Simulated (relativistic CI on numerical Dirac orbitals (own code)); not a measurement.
# One change at a time: Hs⁸⁴⁺

Base calculation: Dirac-Coulomb-Breit CI, KLI orbitals optimised for each configuration, QED by a radiative potential, unscaled Slater integrals.

Configuration list (outside the closed core [Ne]): 3s2.3p6.3d6, 3s2.3p5.3d7, 3s2.3p4.3d8, 3s.3p6.3d7, 3p6.3d8, 3s.3p5.3d8, 3s2.3p6.3d5.4s, 3s2.3p6.3d5.4p, 3s2.3p4.3d7.4s, 3s2.3p6.3d5.4d, 3s2.3p5.3d6.4s, 3s2.3p6.3d5.4f, 3s2.3p6.3d4.4s2, 3s2.3p6.3d5.5s, 3s2.3p5.3d5.4s2, 3s.3p6.3d6.4s. Levels of other configurations are missing.

Variants: (1) P86 correlation estimate; (2) QED terms removed; (3) only the first configuration. Shifts of the energy above 3s2.3p6.3d6 3F_4, in eV, for the lowest level and the first level of each name with at least 55 % of one term (blank where a level changes its place among those of its configuration and J or its character, or is not in the variant):

```
            Level     Base   Δ(1)   Δ(2)   Δ(3)
 3s2.3p6.3d6 3F_4     0.00   0.00   0.00   0.00
 3s2.3p6.3d6 3P_0    50.47   0.00  +0.01  +2.15
 3s2.3p6.3d6 3H_6   413.97   0.00  -0.83  -1.41
 3s2.3p6.3d6 3G_5   415.78   0.00  -0.83  -1.09
 3s2.3p6.3d6 3F_3   459.92   0.00  -0.82  +0.48
 3s2.3p6.3d6 3P_1   460.91   0.00  -0.82  +0.71
 3s2.3p6.3d6 5D_2   819.76   0.00  -1.65  -0.72
 3s2.3p6.3d6 5D_0   823.85   0.00  -1.64  -0.49
 3s2.3p6.3d6 3H_5   831.27   0.00  -1.65  -1.37
 3s2.3p6.3d6 1I_6   833.82   0.00  -1.65  -1.64
 3s2.3p6.3d6 1S_0   941.56   0.00  -1.62  +2.17
3s2.3p5.3d7 3P°_0   966.28  +0.42  +4.00       
3s2.3p5.3d7 3F°_4   992.53  +0.42  +3.99       
3s2.3p5.3d7 5G°_5  1362.12  +0.42  +3.19       
3s2.3p5.3d7 3I°_7  1388.27  +0.42  +3.19
```

At this charge energies of transitions that change n are usually good to better than 1 %, and those within a shell (Δn = 0) to a few per cent.

Ionisation energy from the two ground configurations alone: base 12045.2 eV. The NIST ASD value (theoretical) is 12040 eV.

LS names give the leading component of a level, which can be under half, so a name can repeat, a term be missing and a line seem to break the LS rules.

Timing: 4 timed runs behind this took 0.05 to 1.5 s of wall time each, on one thread (processor not recorded).
